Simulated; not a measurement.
The gradient vanishes at this geometry of [W(O)F4]+ (point group Cs).

```xyz
6

W     -0.1888     0.1356    -0.1987
O      1.5051    -0.7157     1.2729
F     -1.2375     1.0015    -1.3975
F     -0.1177     1.4619     1.0287
F      0.9505    -0.6002    -1.3950
F     -0.9117    -1.2832     0.6895
```
Charge +1, spin multiplicity 4.

**Question.** Minimum or saddle, according to B3LYP (VWN5)/def2-TZVP with def2 ECPs, unrestricted?

**Answer.** Minimum. Vibrational wavenumbers (cm⁻¹): 104, 112, 165, 174, 175, 219, 226, 245, 739, 763, 767, 780. At this level the state lies 60.8 kcal/mol above the end found at multiplicity 2. At this point <S²> = 3.76. Spin–orbit coupling is left out, which matters for heavy atoms.
